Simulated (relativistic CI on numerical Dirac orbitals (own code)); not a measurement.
**Calculated levels, Ra LXXXIV**

Computed by Dirac-Coulomb-Breit CI, separate exchange-only KLI orbitals for each configuration, model QED, unscaled Slater integrals (own radial code, finite nucleus).

CI space (outside the closed core 1s2): 2s2 2p, 2s 2p2, 2p3, 2s2 3s, 2p2 3s, 2s2 3p, 2p2 3p, 2s2 3d, 2p2 3d, 2s 2p 3s, 2s 2p 3p, 2s 2p 3d, 2s2 4s, 2s2 4p, 2s2 4d, 2s2 4f. Levels of other configurations are missing.

The lowest level is 2s2 2p 2P°_1/2, with 100 % of that term; Hund's rules for 2s2 2p give 2P° with J = 1/2, in agreement.

```
No.  Configuration  Term    J   E (Ry)    %  Next component (%)     jj configuration (%)
  1         2s2 2p   2P°  1/2     0.00  100                                  2p1/2 (100)
  2         2s 2p2    4P  1/2    27.54   47               32 2S         2s 2p1/2^2 (100)
  3         2s2 2p   2P°  3/2   242.16   99           1 2p3 2P°               2p3/2 (99)
  4         2s 2p2    4P  3/2   261.72   89                8 2D     2s 2p1/2 2p3/2 (100)
  5         2s 2p2    2D  5/2   264.91   65               35 4P     2s 2p1/2 2p3/2 (100)
  6         2s 2p2    2P  1/2   272.09   68               32 4P     2s 2p1/2 2p3/2 (100)
  7         2s 2p2    2D  3/2   272.14   60               39 2P     2s 2p1/2 2p3/2 (100)
  8            2p3   2P°  3/2   300.33   49              27 2D°               2p3/2 (99)
  9         2s 2p2    4P  5/2   505.23   65               35 2D         2s 2p3/2^2 (100)
 10         2s 2p2    2S  1/2   515.58   67               21 4P         2s 2p3/2^2 (100)
 11         2s 2p2    2P  3/2   515.63   58               32 2D         2s 2p3/2^2 (100)
 12            2p3   4S°  3/2   537.67   56              44 2D°      2p1/2 2p3/2^2 (100)
 13            2p3   2D°  5/2   539.27  100                          2p1/2 2p3/2^2 (100)
 14            2p3   2P°  1/2   544.91  100                          2p1/2 2p3/2^2 (100)
 15            2p3   2P°  3/2   783.97   51              28 2D°            2p3/2^3 (100)
 16         2s2 3s    2S  1/2  1185.57   98         1 2p2 3s 2S                  3s (98)
 17         2s2 3p   2P°  1/2  1194.38   97      1 2s 2p 3s 2P°               3p1/2 (97)
 18       2s 2p 3s   4P°  1/2  1204.09   86              13 2P°         2s 2p1/2 3s (99)
 19       2s 2p 3s   4P°  3/2  1206.50   57              43 2P°        2s 2p1/2 3s (100)
 20       2s 2p 3s   2P°  1/2  1209.73   96               3 4P°         2s 2p1/2 3s (99)
 21       2s 2p 3p    4D  1/2  1211.48   72               22 2P     2s 2p1/2 3p1/2 (100)
 22       2s 2p 3p    4D  3/2  1213.87   38               35 2D     2s 2p1/2 3p1/2 (100)
 23       2s 2p 3p    4P  1/2  1218.73   44               31 2S      2s 2p1/2 3p1/2 (99)
 24         2p2 3s    4P  1/2  1236.55   45               32 2S          2p1/2^2 3s (98)
 25         2p2 3p   2P°  1/2  1243.29   46              37 4D°       2p1/2^2 3p1/2 (98)
 26         2s2 3p   2P°  3/2  1265.89   98        1 2p2 3p 2P°               3p3/2 (98)
 27         2s2 3d    2D  3/2  1270.94   98         1 2p2 3d 2D               3d3/2 (98)
 28       2s 2p 3p    4P  3/2  1284.31   31               26 4D     2s 2p1/2 3p3/2 (100)
 29       2s 2p 3p    2D  5/2  1286.66   37               36 4D      2s 2p1/2 3p3/2 (88)
 30       2s 2p 3p    2D  3/2  1287.45   42               26 2P     2s 2p1/2 3p3/2 (100)
 31       2s 2p 3p    2P  1/2  1287.74   45               29 2S     2s 2p1/2 3p3/2 (100)
 32       2s 2p 3d   4F°  3/2  1288.38   68              17 2D°     2s 2p1/2 3d3/2 (100)
 33         2s2 3d    2D  5/2  1289.29   86       5 2s 2p 3p 4D               3d5/2 (86)
 34       2s 2p 3d   4F°  5/2  1291.04   37              37 2F°     2s 2p1/2 3d3/2 (100)
 35       2s 2p 3d   2P°  3/2  1292.50   30              26 2D°     2s 2p1/2 3d3/2 (100)
 36       2s 2p 3d   4D°  1/2  1292.83   52              42 2P°     2s 2p1/2 3d3/2 (100)
 37       2s 2p 3d   4P°  5/2  1307.06   32              31 4D°     2s 2p1/2 3d5/2 (100)
 38       2s 2p 3d   2F°  7/2  1309.60   42              35 4F°     2s 2p1/2 3d5/2 (100)
 39       2s 2p 3d   2P°  3/2  1310.60   38              33 2D°      2s 2p1/2 3d5/2 (94)
 40       2s 2p 3d   2F°  5/2  1310.61   44              28 2D°     2s 2p1/2 3d5/2 (100)
 41         2p2 3p   2P°  3/2  1316.42   33              18 4D°       2p1/2^2 3p3/2 (93)
 42         2p2 3d    2D  3/2  1319.96   43               31 4F       2p1/2^2 3d3/2 (99)
 43         2p2 3d    2D  5/2  1338.79   36               18 4D       2p1/2^2 3d5/2 (99)
 44       2s 2p 3s   4P°  5/2  1447.08  100                            2s 2p3/2 3s (100)
 45       2s 2p 3s   2P°  3/2  1449.80   75              25 4P°        2s 2p3/2 3s (100)
 46       2s 2p 3s   2P°  1/2  1456.38   90              10 4P°        2s 2p3/2 3s (100)
 47       2s 2p 3p    2D  5/2  1456.77   44               38 4D     2s 2p3/2 3p1/2 (100)
 48       2s 2p 3p    4P  3/2  1456.80   45               27 4S     2s 2p3/2 3p1/2 (100)
 49       2s 2p 3s   2P°  3/2  1457.17   82              17 4P°         2s 2p3/2 3s (99)
 50       2s 2p 3p    2P  1/2  1465.13   46               29 2S      2s 2p3/2 3p1/2 (99)
 51       2s 2p 3p    2D  3/2  1465.22   61               20 2P      2s 2p3/2 3p1/2 (99)
 52         2p2 3s    4P  3/2  1475.90   88               10 2P      2p1/2 2p3/2 3s (99)
 53         2p2 3s    2P  1/2  1476.92   66               33 4P      2p1/2 2p3/2 3s (99)
 54         2p2 3s    2D  5/2  1477.22   66               34 4P     2p1/2 2p3/2 3s (100)
 55         2p2 3s    2D  3/2  1478.03   64               34 2P     2p1/2 2p3/2 3s (100)
 56         2p2 3p   4P°  1/2  1482.23   49              28 4D°  2p1/2 2p3/2 3p1/2 (100)
 57         2p2 3p   4D°  3/2  1482.66   54              23 2D°  2p1/2 2p3/2 3p1/2 (100)
 58         2p2 3p   2F°  5/2  1483.53   51              30 2D°  2p1/2 2p3/2 3p1/2 (100)
 59         2p2 3p   2P°  3/2  1488.59   43              25 2D°   2p1/2 2p3/2 3p1/2 (99)
 60       2s 2p 3p    4D  7/2  1526.22  100                         2s 2p3/2 3p3/2 (100)
 61       2s 2p 3p    2P  3/2  1527.31   55               32 4S     2s 2p3/2 3p3/2 (100)
 62       2s 2p 3p    4P  5/2  1529.10   53               43 2D     2s 2p3/2 3p3/2 (100)
 63       2s 2p 3p    2S  1/2  1529.59   47               41 2P     2s 2p3/2 3p3/2 (100)
 64       2s 2p 3d   4D°  5/2  1532.63   43              22 2D°     2s 2p3/2 3d3/2 (100)
 65       2s 2p 3d   4D°  3/2  1533.22   43              39 4P°     2s 2p3/2 3d3/2 (100)
 66       2s 2p 3d   2F°  7/2  1533.39   46              44 4F°      2s 2p3/2 3d3/2 (99)
 67       2s 2p 3d   4P°  1/2  1533.82   82              16 4D°     2s 2p3/2 3d3/2 (100)
 68       2s 2p 3p    2D  5/2  1535.52   71               17 4D     2s 2p3/2 3p3/2 (100)
 69       2s 2p 3p    2P  3/2  1537.33   57               29 2D     2s 2p3/2 3p3/2 (100)
 70       2s 2p 3p    2S  1/2  1537.75   59               24 2P     2s 2p3/2 3p3/2 (100)
```

Energies count from the lowest computed level; ° marks odd parity. Filled j subshells are mostly left out of the jj labels.

The mean weight of the leading LS term, summed over parents, in these 70 levels is 62 %, and that of the leading jj configuration (from the same eigenvectors) 99 %, so jj coupling describes them better and the LS labels are nominal.

At this charge energies of transitions that change n are usually good to better than 1 %, and those within a shell (Δn = 0) to a few per cent.

LS names give the leading component of a level, which can be under half, so a name can repeat, a term be missing and a line seem to break the LS rules.

Timing: the run behind this took 0.39 s of wall time on one thread (processor not recorded).
